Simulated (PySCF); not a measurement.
C₂H₈O₂Si.
Atom-mapped SMILES: `[CH3:1][O:2][CH2:3][O:4][SiH3:5]` (hydrogens: H6, H7, H8 on C1; H9, H10 on C3; H11, H12, H13 on Si5)

Structure used (PBE0-D3(BJ)/def2-SVP), in Å, numbered top down from 1:
```xyz
13
C2H8O2Si angstrom
C     -1.6595    0.1694   -0.8464
O     -0.6698   -0.8139   -0.6912
C     -0.2310   -0.9782    0.6128
O      0.5350    0.0950    1.0653
Si     1.8447    0.6644    0.1845
H     -1.3096    1.1639   -0.5201
H     -1.9154    0.2164   -1.9130
H     -2.5708   -0.0846   -0.2724
H      0.3590   -1.9123    0.6147
H     -1.0839   -1.0811    1.3112
H      2.6380    1.4938    1.1316
H      1.4155    1.5113   -0.9679
H      2.6647   -0.4804   -0.3184
```

Method used: core-valence-separated Tamm–Dancoff BHandHLYP/aug-pcX-1 (pcseg-1 on H, def2-SVPD on Si) in PySCF, non-relativistic, gas phase, PBE0-D3(BJ)/def2-SVP geometry. The energies are unshifted.

The lowest roots of each edge with f over 0.003 (five at most, numbered afresh; weaker and dark ones are left out), with transition dipoles (au) in the frame of the coordinates:

| root | edge | E (eV) | f | μx | μy | μz |
| --- | --- | --- | --- | --- | --- | --- |
| 1 | C | 286.74 | 0.0291 | 0.0542 | -0.0326 | 0.0120 |
| 2 | C | 287.19 | 0.0103 | 0.0315 | -0.0133 | 0.0171 |
| 3 | C | 287.48 | 0.0356 | 0.0312 | 0.0205 | -0.0606 |
| 4 | C | 287.66 | 0.0325 | 0.0188 | 0.0566 | 0.0324 |
| 5 | C | 288.26 | 0.0330 | 0.0115 | 0.0577 | -0.0348 |
| 6 | O | 532.77 | 0.0117 | -0.0211 | -0.0070 | 0.0200 |
| 7 | O | 533.97 | 0.0068 | -0.0028 | 0.0014 | 0.0227 |
| 8 | O | 533.99 | 0.0136 | -0.0207 | 0.0247 | 0.0023 |
| 9 | O | 534.23 | 0.0100 | -0.0273 | -0.0036 | 0.0016 |
| 10 | O | 534.23 | 0.0078 | 0.0171 | -0.0123 | -0.0125 |

Q: Molecules are fixed in this frame and the field points along x. What effective strengths 3 f cos²θ do the roots have (θ between field and μ)?

A: root 1 (C1): 0.062, root 2 (C1): 0.021, root 3 (C1): 0.021, root 4 (C1): 0.007, root 5 (C3): 0.003, root 6 (O4): 0.017, root 7 (O4): 0.000, root 8 (O2): 0.017, root 9 (O4): 0.029, root 10 (O2): 0.011. Root 1 is the strongest. Averaged over all orientations cos²θ is 1/3, which gives f back.

One conformer stands for the species.

The PySCF run behind this (13 atoms in its input) took 17 s (wall time) on one thread of Intel Xeon Platinum 8259CL, with a peak memory of 0.78 GiB. The host was shared with other jobs.
